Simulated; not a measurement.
# Reading a saddle point

A first-order saddle point of CF7Si, doublet, PBE0-D4/def2-TZVP, with one imaginary mode of 751i cm⁻¹:

```csv
atom,x (Å),y (Å),z (Å)
F1,-0.5983,-0.1377,0.1752
Si2,-0.3738,0.4969,-1.5894
F3,0.7255,-0.5779,-1.9716
F4,-1.1147,0.8528,-2.9525
F5,0.3872,1.8180,-1.1608
C6,0.1305,-0.5487,1.6446
F7,0.1382,-1.8422,1.6856
F8,1.3190,-0.0397,1.6055
F9,-0.6134,-0.0215,2.5634
```

Computed with an electronic-structure code (basis: def2-TZVPP and def2-QZVPP); correlated methods freeze the cores; orbitals are unrestricted. Extrapolation: Hartree–Fock as exp(−7.88 √X), correlation as X^−2.97.

(1) Which contacts change along the imaginary mode, and what lies on either side? (Judge from chemistry; the calculation decides.)

(2) Which side is lower, and how far does the saddle lie above each? (Judge from chemistry; the value comes from the calculation.)

T1 diagnostic: at most 0.018. ⟨S²⟩ of the unrestricted Hartree–Fock references: 0.75 to 0.80 (a pure state has 0.75). The unrestricted reference is spin-contaminated, which hurts MP2 most.

## Answers

(1) By the calculation: The step is SiF₄ ([F][Si]([F])([F])[F]) + CF₃ ([F][C]([F])[F]) → CF₄ ([F][C]([F])([F])[F]) + SiF₃ ([F][Si]([F])[F]), with the molecules in contact on both sides. Shortening one way: F1–C6; lengthening the same way: F1–Si2.
```json
{"pair": "F1–C6", "one side (Å)": "3.31", "saddle (Å)": "1.69", "other side (Å)": "1.32"}
{"pair": "F1–Si2", "one side (Å)": "1.56", "saddle (Å)": "1.89", "other side (Å)": "3.39"}
```

(2) Computed: The side with F1–Si2 short is lower by 145.9 kJ/mol; the saddle lies 301.3 kJ/mol above it and 155.4 kJ/mol above the other (CCSD(T) at an estimated basis limit (MP2 extrapolated from triple and quadruple zeta, plus CCSD(T) − MP2 in triple zeta); electronic energies).

Radical steps of this kind take place in plasma deposition and etching.

Labels in which every atom is bracketed show which atoms are joined, not bond orders.

For scale, one of the runs: CCSD(T)/def2-TZVPP, 290 basis functions, launched by `dft run in.yaml --threads 4 --pin off --events-out ev --progress --plain --max-ram 66560MiB --backend cuda --devices 0, --max-vram 37GiB`. Hardware: 4 CPU threads of an AMD EPYC 7R13 and a share of one NVIDIA H100, shared host. Wall time 53 s; peak host memory 2.1 GiB.
